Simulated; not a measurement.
Results of a calculation; reference values are marked as such.
Species: the xenon ion Xe+. Configuration: [Kr] 4d10 5s2 5p4 5d1 (not the ground configuration). Level of theory: scalar-relativistic Kohn-Sham, SCAN, spin-polarised, spherical densities, finite nucleus; open shells are filled with parallel spins first (spin-orbit coupling, left out, can overturn this in heavy ions); meta-GGA in the generalised Kohn-Sham scheme; Fermi nuclear charge, rms radius 4.7859 fm (a radial shooting solver on a logarithmic mesh with Libxc functionals).

X-ray form factor f0, the Fourier transform of the density (f0(0) = 53):

sin(theta)/lambda (1/angstrom)  f0 (electrons)
0.05                                    51.978
0.1                                     49.434
0.15                                    46.263
0.2                                     43.049
0.25                                    40.057
0.3                                     37.357
0.4                                     32.706
0.5                                     28.774
0.6                                     25.452
0.8                                     20.608
1                                       17.575
1.25                                    14.864
1.5                                     12.470
2                                        8.532

Time and hardware: the run behind this took 0.37 s of wall time on one thread (processor not recorded).
